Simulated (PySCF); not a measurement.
CH, charge +1, singlet, geometry from GFN2-xTB (a state made from the parent by changing its charge).

PySCF was given this input:
```python
from pyscf import gto, scf, mp

mol = gto.M(
    atom='''
C    -0.00000000   -0.00000000   -0.17147693
H     0.00000000    0.00000000    1.02886157
''',
    basis='aug-cc-pvtz',
    charge=1,
    verbose=4,
    max_memory=1800,
)

mf = scf.RHF(mol)
mf.kernel()

pt = mp.MP2(mf, frozen=1)
pt.kernel()
print('E(MP2) = %.10f' % pt.e_tot)
```

What does this run give for the MP2 correlation energy, SCF-reference HOMO energy, SCF-reference HOMO-LUMO gap, SCF-reference Mulliken (on the basis functions themselves) charges in atom order?


The MP2 correlation energy is -0.0864 Eh and the SCF-reference HOMO energy comes out as -23.54 eV. The SCF-reference HOMO-LUMO gap is 14.59 eV and the SCF-reference Mulliken (on the basis functions themselves) charges in atom order is C1 0.45, H2 0.55.
